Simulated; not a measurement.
The numbers below are computed, except where a source is named.
All-electron atom: Gd2+ in [Kr] 4d10 4f7 5s2 5p5.5 5d1 5f0.5 (fractional occupations, a model configuration). Level of theory: scalar-relativistic Kohn-Sham, LDA (Slater exchange, Perdew-Wang correlation), spin-polarised, spherical densities, point nucleus; open shells are filled with parallel spins first (spin-orbit coupling, left out, can overturn this in heavy ions) (a radial shooting solver on a logarithmic mesh with Libxc functionals).

Local quantities along the radius. ELF = 1/(1 + alpha^2) is the electron localisation function; alpha = (tau - tau_W)/tau_unif compares the Pauli kinetic energy density with that of the uniform gas (summed over spins). tau is taken from the large components.

```
   r/bohr * ELF (the largest magnitude, 0.999, reaches the edge; | marks zero)
 0.001263 |                                                      *
  0.00174 |                                                      *
 0.002396 |                                                      *
 0.003299 |                                                      *
  0.00458 |                                                      *
 0.006307 |                                                      *
 0.008686 |                                                      *
  0.01196 |                                                    *
  0.01647 |                                               *
  0.02268 |                              *
  0.03124 |                 *
  0.04302 |                         *
  0.05924 |                                       *
  0.08159 |                                    *
   0.1124 |                   *
    0.156 |                           *
   0.2148 |                                        *
   0.2958 |                     *
   0.4073 |                   *
    0.561 |                                       *
   0.7725 |                           *
    1.064 |                  *
    1.465 |                                 *
    2.018 |                           *
    2.779 |    *
    3.857 *
    5.312 *
    7.315 *
    10.07 *
    13.87 *
```

On this mesh the ELF has minima near r = 0.031, 0.11, 0.35, 1.1 bohr, which separate the shells, and maxima near 0.070 (0.74), 0.21 (0.74), 0.56 (0.73), 1.7 (0.62).

Self-consistent cycle (total energy in hartree, residual of the potential): 1: -11256.49458, 9e+00; 2: -11261.59035, 4e+00; 3: -11262.54834, 5e-01; 4: -11262.50195, 5e-01; 5: -11262.54663, 4e-02; 6: -11262.54950, 2e-02; 7: -11262.54961, 5e-04; 8: -11262.54963, 4e-03; 9: -11262.54963, 3e-04; 10: -11262.54963, 2e-04; 11: -11262.54963, 9e-06; 12: -11262.54963, 3e-06; 13: -11262.54963, 1e-07; 14: -11262.54963, 3e-09.

Timing: the run behind this took 0.4 s of wall time on one thread (processor not recorded).
